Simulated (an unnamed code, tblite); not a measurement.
Cost and result up the ladder for CdMe(OMe) (C₂H₆CdO) (10 atoms). The state is a singlet with charge 0. Geometry: PBE0-D4/def2-SVP.

```xyz
10

Cd    0.4135    0.5036   -0.0216
C     2.3788    0.9068   -0.5994
H     2.6051    0.4043   -1.5507
H     3.0831    0.5485    0.1650
H     2.5215    1.9894   -0.7314
O    -1.4567    0.2721    0.5696
C    -2.2015   -0.8946    0.5418
H    -2.3763   -1.2952   -0.4805
H    -3.2048   -0.7077    0.9734
H    -1.7626   -1.7270    1.1338
```

The unnamed code on 4 threads of Intel Xeon on a shared host; xTB runs through tblite. Times are rough, summed over both states, and most runs start from the orbitals of an earlier one. PBE0-D4/def2-TZVP serves as the yardstick here, not as an exact answer. The other state is a triplet.

In the def2 sets Cd takes a core potential; there is no spin–orbit coupling. The xTB rows come from tblite.

xTB has no spin-polarisation term.

```
                          level  functions  vertical triplet (eV)  difference from PBE0-D4/def2-TZVP (eV)
PBE0-D4/def2-TZVP (with forces)        169                   4.66                                    0.00
                       GFN1-xTB         28                   4.76                                    0.10
               PBE-D4/def2-TZVP        169                   4.46                                   -0.20
                       GFN2-xTB         22                   4.55                                   -0.11
            r2SCAN-D4/def2-TZVP        169                   4.52                                   -0.14
```

Estimate how long each takes.

PBE-D4/def2-TZVP 9.1 s; r2SCAN-D4/def2-TZVP 22 s; PBE0-D4/def2-TZVP (with forces) 24 s. On shared hardware such times vary by a factor of up to 3.
